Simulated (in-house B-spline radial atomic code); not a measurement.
Ionisation energies along the 64-electron series, configuration 1s2 2s2 2p6 3s2 3p6 3d10 4s2 4p6 4d10 4f14 5s2 5p1/2(2), as differences of self-consistent energies. Dirac energy differences include first-order Breit, QED and recoil terms. NIST's values go from ground level to ground level; the uncertainty of those that are theory runs from under 0.1 % in few-electron ions to several per cent in heavy many-electron ones. Computed with a B-spline radial code for spherical atoms: Dirac-Hartree-Fock, jj configuration that fills j = l - 1/2 first, finite nuclei.

For ions that NIST doesn't list, the configuration is carried over from the isoelectronic series.

A number in brackets counts the electrons of a j subshell.

```tsv
ion	configuration after	ionisation energy (eV)	IE/(q+1)² (eV)	-ε less Coulomb ΔSCF (eV)	Breit and QED recoil part (eV)
Bh43+	[Kr] 4d10 4f14 5s2 5p1/2(1)	1884.6	0.97343	0.66187	-4.1496
Hs44+	[Kr] 4d10 4f14 5s2 5p1/2(1)	1963.3	0.96954	0.67283	-4.4002
Mt45+	[Kr] 4d10 4f14 5s2 5p1/2(1)	2044.0	0.96599	0.68424	-4.6631
Ds46+	[Kr] 4d10 4f14 5s2 5p1/2(1)	2126.8	0.96277	0.69616	-4.9391
Rg47+	[Kr] 4d10 4f14 5s2 5p1/2(1)	2211.6	0.95989	0.70862	-5.2286
Cn48+	[Kr] 4d10 4f14 5s2 5p1/2(1)	2298.5	0.95731	0.72164	-5.5319
Fl50+	[Kr] 4d10 4f14 5s2 5p1/2(1)	2479.0	0.95309	0.74949	-6.1818
Mc51+	[Kr] 4d10 4f14 5s2 5p1/2(1)	2572.6	0.95142	0.76442	-6.5295
Lv52+	[Kr] 4d10 4f14 5s2 5p1/2(1)	2668.7	0.95005	0.78004	-6.8925
Ts53+	[Kr] 4d10 4f14 5s2 5p1/2(1)	2767.2	0.94897	0.79644	-7.2715
Og54+	[Kr] 4d10 4f14 5s2 5p1/2(1)	2868.2	0.94817	0.81364	-7.6666
```

Cost: 22 timed runs behind this needed 0.57 to 2.1 s of wall time each (median 0.89 s), on one thread (processor not recorded).
